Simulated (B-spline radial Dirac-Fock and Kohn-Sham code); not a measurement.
# X-ray scattering factor of Ra⁶⁵⁺

System: radium as Ra⁶⁵⁺, [Ar] 3d5.

Input file task.json (cfg lists n, l and occupation; rrms is the nuclear radius in fm):

```json
{"items": [{
  "Z": 88,
  "q": 65,
  "cfg": [[1, 0, 2], [2, 0, 2], [2, 1, 6], [3, 0, 2], [3, 1, 6], [3, 2, 5]],
  "A": 226,
  "rrms": 5.7211,
  "do": ["scatter"],
  "s": [0.0, 0.05, 0.1, 0.15, 0.2, 0.25, 0.3, 0.35, 0.4, 0.45, 0.5, 0.6, 0.7, 0.8, 0.9, 1.0, 1.1, 1.2, 1.4, 1.6, 1.8, 2.0, 2.5, 3.0, 3.5, 4.0, 5.0, 6.0],
  "pz": [0, 0.1, 0.2, 0.3, 0.4, 0.5, 0.6, 0.8, 1.0, 1.2, 1.4, 1.6, 1.8, 2.0, 2.5, 3.0, 4.0, 5.0, 7.0, 10.0, 15.0, 20.0, 30.0, 40.0, 60.0, 100.0],
  "hv_scatter": [1000, 2000, 5000, 8047.8, 17479.3, 20000, 50000, 1000000]
}]}
```

Command: `python xray_run.py task.json out`

Model: Dirac-Fock densities. Program: a radial finite-basis atomic code. f₀ is the Fourier transform of the spherical electron density, S the Waller-Hartree incoherent function, and s = sin θ/λ.

```csv
s (Å⁻¹),f₀,S
0,23.000,0.000
0.05,22.993,0.006
0.1,22.974,0.024
0.15,22.942,0.055
0.2,22.896,0.097
0.25,22.838,0.151
0.3,22.767,0.217
0.35,22.684,0.294
0.4,22.589,0.383
0.45,22.481,0.482
0.5,22.362,0.592
0.6,22.089,0.842
0.7,21.773,1.131
0.8,21.417,1.454
0.9,21.022,1.808
1,20.594,2.189
1.1,20.136,2.593
1.2,19.652,3.016
1.4,18.619,3.904
1.6,17.527,4.824
1.8,16.407,5.750
2,15.287,6.663
2.5,12.639,8.795
3,10.398,10.629
3.5,8.663,12.158
4,7.403,13.422
5,5.888,15.368
6,5.028,16.816
```

f₀ starts at the number of electrons, 23, and has fallen to half at s ≈ 2.75 Å⁻¹. The sum of ⟨r²⟩ over the electrons is 0.3533 bohr².

Values without a named source are computed, but for edge energies of neutral atoms, which are taken from tables.
